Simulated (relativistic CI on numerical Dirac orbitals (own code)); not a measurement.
# Sensitivity of the levels of Cf LXV to α and to the nuclear radius

Computed by Dirac-Coulomb-Breit CI, KLI orbitals optimised for each configuration, derivatives by finite differences, unscaled Slater integrals, QED left out (own radial code, finite nucleus).

Configurations in the expansion (outside the closed core [Ar] 3d10): 4s2 4p4, 4s2 4p3 4d, 4s 4p5, 4s2 4p2 4d2, 4p6, 4s2 4p3 4f, 4s 4p4 4d, 4s2 4p2 4f2. Levels of other configurations are missing.

With x = (α/α₀)² − 1 an excitation energy changes as ω = ω₀ + qx; K = 2q/ω₀ is the relative enhancement. Terms are leading LS components, so labels can repeat. The field-shift factor is F = δν/δ⟨r²⟩ for the transition from the lowest level.

Lowest level 4s2 4p4 3P_2.

| Level | ω₀ (cm⁻¹) | q (cm⁻¹) | F (GHz/fm²) |
| --- | --- | --- | --- |
| 4s2 4p4 1S_0 | 109423 | 4794 | 8.56 |
| 4s2 4p3 4d 3D°_2 | 1991881 | 138100 | 137 |
| 4s2 4p3 4d 3P°_0 | 2030945 | 140100 | 144 |
| 4s2 4p3 4d 3D°_1 | 2042605 | 147900 | 101 |
| 4s2 4p3 4d 3F°_3 | 2044088 | 141300 | 146 |
| 4s2 4p3 4d 3F°_4 | 2704391 | 862300 | 222 |
| 4s2 4p3 4d 3D°_2 | 2767569 | 890900 | 114 |
| 4s2 4p3 4d 3D°_3 | 2896131 | 884200 | 207 |
| 4s2 4p3 4d 3D°_1 | 2944796 | 889200 | 188 |
| 4s2 4p4 3P_1 | 3481751 | 5.157e+06 | -3760 |
| 4s2 4p4 1D_2 | 3532421 | 5.144e+06 | -3760 |
| 4s2 4p2 4d2 3F_2 | 3988664 | 304100 | 193 |
| 4s2 4p2 4d2 3P_0 | 4103324 | 313100 | 190 |
| 4s2 4p2 4d2 3F_3 | 4742725 | 1.034e+06 | 251 |
| 4s2 4p2 4d2 1G_4 | 4769422 | 997400 | 275 |
| 4s2 4p2 4d2 3P_2 | 4795681 | 1.04e+06 | 246 |
| 4s2 4p2 4d2 3P_1 | 4830671 | 1.057e+06 | 219 |
| 4s 4p5 3P°_2 | 4950551 | 5.54e+06 | -24900 |
| 4s2 4p3 4f 3F_3 | 4960994 | 929100 | 180 |
| 4s2 4p3 4f 3F_2 | 5001711 | 928900 | 206 |
| 4s2 4p3 4f 3D_1 | 5022573 | 913800 | 222 |
| 4s2 4p3 4f 3G_4 | 5064437 | 965200 | 241 |
| 4s 4p5 1P°_1 | 5107498 | 5.519e+06 | -22700 |

At this charge energies of transitions that change n are usually good to better than 1 %, and those within a shell (Δn = 0) to a few per cent.

Problem. Which transition from the lowest level has the largest |K|?

Solution. 4s2 4p4 3P_1 at 3481751 cm⁻¹, K = 2.96.
